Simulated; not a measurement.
All-electron atom: Nb III in [Ar] 3d10 4s2 4p5 4d3 5d1 (not the ground configuration). Method: Dirac Kohn-Sham, PBE, spin-unpolarised, spherical densities, point nucleus; open shells fill j = l - 1/2 first; computed with a radial shooting solver on a logarithmic mesh with Libxc functionals.

Radial electron density D(r) = 4 pi r^2 rho(r):

```
   r/bohr * D(r) (the largest magnitude, 63.5, reaches the edge; | marks zero)
 0.002237 |  *
 0.003007 |    *
 0.004076 |       *
  0.00548 |           *
 0.007426 |                 *
 0.009984 |                         *
  0.01353 |                                 *
  0.01819 |                                         *
  0.02466 |                                            *
  0.03315 |                                          *
  0.04493 |                                      *
   0.0604 |                                      *
  0.08186 |                                               *
   0.1101 |                                                      *
   0.1492 |                                               *
   0.2005 |                                  *
   0.2718 |                                   *
   0.3654 |                                        *
   0.4952 |                            *
   0.6658 |            *
   0.9024 |        *
    1.213 |       *
    1.644 |   *
    2.211 |*
    2.996 *
    4.028 *
    5.459 *
     7.34 *
    9.947 *
    13.37 *
```

D(r) has 5 maxima, at r = 0.0255, 0.112, 0.354, 0.978, 4.23 bohr, and minima at 0.0515, 0.228, 0.947, 3.87 bohr, inside which lie 2.06, 11.12, 29.79, 38.21 electrons.

The calculation behind this needed 0.11 s of wall time on one thread (processor not recorded).
